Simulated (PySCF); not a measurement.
The multiplicity was assumed; other spin states weren't computed. The geometry has D5h symmetry (within 0.05 Å) and had no frequency check at the DFT level, so a distortion to lower symmetry isn't ruled out.

B3LYP has the VWN-RPA correlation part, as in Gaussian. Delta-SCF ions had no search for a lower state. Excitations are Tamm–Dancoff values on a coarser integration grid. The basis has no diffuse functions, so Rydberg states are missing or too high.

**C10F10Fe with the pieces (SMILES) Fc1c(F)c(F)[c-](F)c1F, start 2 (charge 0, multiplicity 1)**

These are B3LYP-D3(BJ)/def2-SVP // PBE-D3(BJ)/def2-SVP in PySCF 2.14.0 values and carry that method's errors.

| Quantity | Result |
|---|---|
| HOMO | -7.21 eV |
| dipole moment | 0.00 D |
| LUMO | -1.58 eV |
| HOMO–LUMO gap | 5.63 eV |
| S1 excitation (TDA) | 2.89 eV |
| S1 oscillator strength | 0.000 |
| vertical ionisation energy (Delta-SCF) | 8.37 eV |
| charge on the central atom (Mulliken) | -1.14 e |
| charge on the central atom (meta-Löwdin) | 0.59 e |
| total energy | -2641.9243 Ha |
| cost | roughly 50 core-minutes |

```xyz
21

Fe    -0.0001     0.0001     0.0000
C      1.2319    -0.0034     1.5927
C      0.3859     1.1658     1.5958
C     -0.9876     0.7226     1.5993
C     -0.9904    -0.7206     1.5983
C      0.3813    -1.1693     1.5943
F      2.5614    -0.0060     1.6610
F      0.7994     2.4293     1.6677
F     -2.0613     1.5060     1.6748
F     -2.0671    -1.5000     1.6728
F      0.7899    -2.4344     1.6645
C      1.2234     0.0023    -1.5992
C      0.3738     1.1690    -1.5964
C     -0.9982     0.7215    -1.5931
C     -0.9967    -0.7217    -1.5939
C      0.3764    -1.1662    -1.5978
F      2.5526     0.0038    -1.6746
F      0.7831     2.4337    -1.6689
F     -2.0747     1.5018    -1.6619
F     -2.0715    -1.5042    -1.6636
F      0.7884    -2.4300    -1.6716
```
